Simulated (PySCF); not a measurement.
Gas-phase reaction: 4 InCH3 = 4 InH + C4H8 (1-butene)

Computed with PySCF and rigid-rotor harmonic-oscillator thermochemistry at 1 bar. S°(298 K) at PBE0/def2-TZVP differs from the NASA 1993 table for C4H8 (1-butene) (-15 J/mol/K); whether the harmonic model or the table's entry is off was not settled. † marks an energy on the PBE0/def2-TZVP geometry and frequencies; other levels use their own. All species are closed-shell singlets. B3LYP is the form with VWN-RPA correlation. In: scalar-relativistic def2 core potential, no spin-orbit coupling. InCH3, InH: computed as isolated molecules; such fragments, hydroxides, amides, oligomers or adducts are transient or little studied in the gas. The harmonic model lacks anharmonicity and excited electronic states, which grow with temperature; levels with a mode under 35 cm⁻¹ are left out. Internal rotation in C4H8 (1-butene) is treated as a harmonic vibration of one conformer, which makes the entropy rough.

ΔH° and ΔS° at 298 K: B3LYP/def2-TZVP† 161 kJ, 86 J/K; PBE/def2-SVP 152 kJ, 83 J/K; PBE/def2-TZVP† 183 kJ, 86 J/K.

**Question.** With the heat capacities included, give log10 K (1 bar) at 800, 1000, 1400, 2000, 2500 K from B3LYP/def2-TZVP†, PBE/def2-SVP, PBE/def2-TZVP†.

**Answer.** 
```
T (K)  B3LYP/def2-TZVP†  PBE/def2-SVP  PBE/def2-TZVP†
-----  ----------------  ------------  --------------
800                -6.0          -5.6            -7.5
1000               -3.9          -3.6            -5.1
1400               -1.5          -1.3            -2.3
2000                0.4           0.5            -0.2
2500                1.3           1.4             0.9
```
